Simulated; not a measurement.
Reactions of `ClB(Cl)Br`.

Computed with an electronic-structure code on PBE0-D4/def2-TZVP structures; ΔE is electronic, products minus reactants. CCSD(T)/CBS adds triple-zeta CCSD(T) − MP2 to the extrapolated MP2 energy (def2 sets, frozen cores). This one scheme is used for every species. Functionals use def2-TZVPP. Elements past krypton have def2 core potentials. For Br, Ga, Ge, Se, Sn, Ta outer-core shells are correlated without core-valence functions, which leaves a few kJ/mol of doubt a bond. Scalar relativity is left out up to krypton. Each species was taken in one conformer, which may not be the lowest. Close contacts that the SMILES don't draw, and that count in the energies: Cl···B 2.15 Å in `BC(F)Cl`.

```tsv
reaction	CCSD/CBS(def2) (kJ/mol)	MP2/CBS(def2) (kJ/mol)	PBE0-D4 (kJ/mol)	B2PLYP (kJ/mol)
`ClB(Cl)Br` + `[SiH3]O[SiH](Cl)O[SiH3]` → `[SiH3]OB(Cl)Br` + `[SiH3]O[SiH](Cl)Cl`	-30	-28	-31	-29
`ClB(Cl)Br` + `[GeH3][SnH3]` → `Cl[B](Cl)[GeH3]` + `[Br][SnH3]`	9	18	17	14
`ClB(Cl)Br` + `NBO` → `NB(Cl)Br` + `OBCl`	-34	-31	-32	-33
`ClB(Cl)Br` + `[CH3][Al]([SH])[Br]` → `CB(Cl)Br` + `[SH][Al]([Cl])[Br]`	-95	-91	-86	-89
`ClB(Cl)Br` + trifluoromethane → `FC(F)(F)B(Cl)Cl` + HBr	95	106	93	94
`ClB(Cl)Br` + `[NH2][Ta]([NH2])(=[S])[Cl]` → `NB(Cl)Br` + `[NH2][Ta](=[S])([Cl])[Cl]`	-121	-127	-122	-126
`ClB(Cl)Br` + `BC(F)F` → `FB(Cl)Br` + `BC(F)Cl`	-77	-85	-86	-83
`ClB(Cl)Br` + `[NH2][Ga]([Cl])[Br]` → `ClB(Br)Br` + `[NH2][Ga]([Cl])[Cl]`	20	18	22	22
`ClB(Cl)Br` + `C[SeH]` → `C[Se]B(Cl)Cl` + HBr	-8	-12	-9	-5
`ClB(Cl)Br` + `CC1=CC(C)=[O+][B-](O)(F)O1` → `CC1=CC(C)=[O+][B-](Cl)(Cl)O1` + `OB(F)Br`	-46	-48	-46	-42
```

(1) Give the CCSD(T)/CBS values in the same order. (An estimate is asked.)

Largest T1 diagnostic: 0.020, for `[NH2][Ta]([NH2])(=[S])[Cl]`.

Results:

(1) The calculation gave: -29, 11, -33, -92, 95, -121, -83, 19, -10, -45 kJ/mol.

Wall-clock times of runs on species here (2 to 18 atoms): PBE0-D4/def2-TZVPP single point (29 runs), 0.5 to 12 s each on 2 to 5 threads, plus one NVIDIA H100 GPU for 3 of the runs; PBE0-D4/def2-TZVP vibrational analysis (26 runs), 3.5 s to 3.2 min each on 2 to 4 threads. They ran on various AMD EPYC and Arm Neoverse processors (where recorded). Some hosts and some GPUs were shared, and the program was a development build.
